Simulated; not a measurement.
Results of a calculation; reference values are marked as such.
Task: Coulomb parameter of the 5d shell of the platinum ion Pt3+ in the model configuration [Xe] 4f14 5d6 6p1, as a second difference U = [E(n + 0.5) + E(n - 0.5) - 2 E(n)] / (0.5)^2 with all orbitals relaxed. "Bare": the charge of the atom changes with n. "Screened": the 6p shell takes up the change at fixed total charge, which measures U(5d,5d) + U(6p,6p) - 2 U(5d,6p). Code: a radial shooting solver on a logarithmic mesh with Libxc functionals. Model: scalar-relativistic Kohn-Sham, r2SCAN, spin-unpolarised, spherical densities, finite nucleus; meta-GGA in the generalised Kohn-Sham scheme; Fermi nuclear charge, rms radius 5.427 fm. Estimate both.

Result: U(bare) = 13.592 eV, U(screened by 6p) = 2.133 eV, against the Slater integral F0(5d,5d) = 17.031 eV with frozen orbitals.

Cost: 5 timed runs behind this needed 0.13 s of wall time each, on one thread of Arm Neoverse V2. The hosts were shared, so the times are rough.
